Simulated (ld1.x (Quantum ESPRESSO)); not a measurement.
Cu (Z = 29) PAW: all-electron and pseudo phase curves

Cu, PAW, made with ld1.x (Quantum ESPRESSO) 7.5 (LDA (PZ), scalar-relativistic). Core [Ne], reference 3s2 3p6 3d10 4s0.75 4p0.25. Waves: 3s (bound): rcut 0.95, rcutus 1.15 bohr; 4s (bound): rcut 0.95, rcutus 1.15 bohr; 3p (bound): rcut 1.05, rcutus 1.25 bohr; 4p (bound): rcut 1.05, rcutus 1.25 bohr; 3d (bound): rcut 0.65, rcutus 0.70 bohr; 3d channel at 0.05 Ry: rcut 0.65, rcutus 0.70 bohr. Local part: all-electron potential smoothed inside 0.75 bohr (lloc = -2). Core correction: Bessel-smoothed model core inside 0.50 bohr. Augmentation charge: BESSEL, radius 0.60 bohr.

The phase is arctan(r·u′/u) with u = r·R(r), unwrapped; energies in Ry, scanned from -10 to 5 Ry. A pole is an energy at which the radial function vanishes at the test radius. The pseudo phase is shifted by a multiple of π to meet the all-electron one at the reference energy, and phase errors are pseudo minus all-electron; the curves can meet again beyond the range given. Levels narrower than the energy grid can be missing from the lists of poles.

Task: For each channel, where are the poles, and over which energies does the pseudopotential scatter like the atom?

Result:

```json
{"channel": "s", "radius (bohr)": "1.35", "reference energy (Ry)": "-0.39", "poles, all-electron": "-7.71", "poles, pseudo": "-7.71", "unbroken range about the reference energy with phases within 0.05 rad": "the whole range", "phase error 1 Ry above the reference energy (rad)": "-0.000"}
{"channel": "p", "radius (bohr)": "1.35", "reference energy (Ry)": "-0.08", "poles, all-electron": "-4.38", "poles, pseudo": "-7.72, -4.41", "unbroken range about the reference energy with phases within 0.05 rad": "-5.8 to 3.5", "phase error 1 Ry above the reference energy (rad)": "-0.001"}
{"channel": "d", "radius (bohr)": "1.35", "reference energy (Ry)": "-0.43", "poles, all-electron": "1.07", "poles, pseudo": "1.07", "unbroken range about the reference energy with phases within 0.05 rad": "the whole range", "phase error 1 Ry above the reference energy (rad)": "-0.000"}
```

The ghost test of this file was not conclusive. Its overlap operator is not positive definite in a basis up to 400 Ry (lowest eigenvalue p -1.02), so the file is unfit for use: the generalised eigenproblem breaks down once the basis is large enough, and its test numbers describe a broken file.

Phases in the s channel:

| E (Ry) | all-electron | pseudo |
| --- | --- | --- |
| -10.00 | 1.060 | 1.059 |
| -9.52 | 0.832 | 0.831 |
| -9.04 | -0.011 | -0.012 |
| -8.56 | -1.154 | -1.154 |
| -8.08 | -1.471 | -1.471 |
| -7.60 | -1.591 | -1.590 |
| -7.12 | -1.654 | -1.654 |
| -6.64 | -1.695 | -1.695 |
| -6.16 | -1.725 | -1.725 |
| -5.68 | -1.750 | -1.750 |
| -5.20 | -1.771 | -1.771 |
| -4.72 | -1.790 | -1.790 |
| -4.24 | -1.809 | -1.809 |
| -3.76 | -1.827 | -1.827 |
| -3.28 | -1.846 | -1.846 |
| -2.80 | -1.866 | -1.866 |
| -2.32 | -1.887 | -1.887 |
| -1.84 | -1.910 | -1.910 |
| -1.36 | -1.936 | -1.936 |
| -0.88 | -1.964 | -1.964 |
| -0.40 | -1.998 | -1.998 |
| 0.08 | -2.037 | -2.037 |
| 0.56 | -2.083 | -2.083 |
| 1.04 | -2.139 | -2.139 |
| 1.52 | -2.209 | -2.209 |
| 2.00 | -2.296 | -2.297 |
| 2.48 | -2.409 | -2.410 |
| 2.96 | -2.556 | -2.558 |
| 3.44 | -2.745 | -2.748 |
| 3.92 | -2.979 | -2.984 |
| 4.40 | -3.244 | -3.251 |
| 4.88 | -3.507 | -3.516 |

Cost: the run behind this needed 2.3 s of wall time on one thread (processor not recorded).
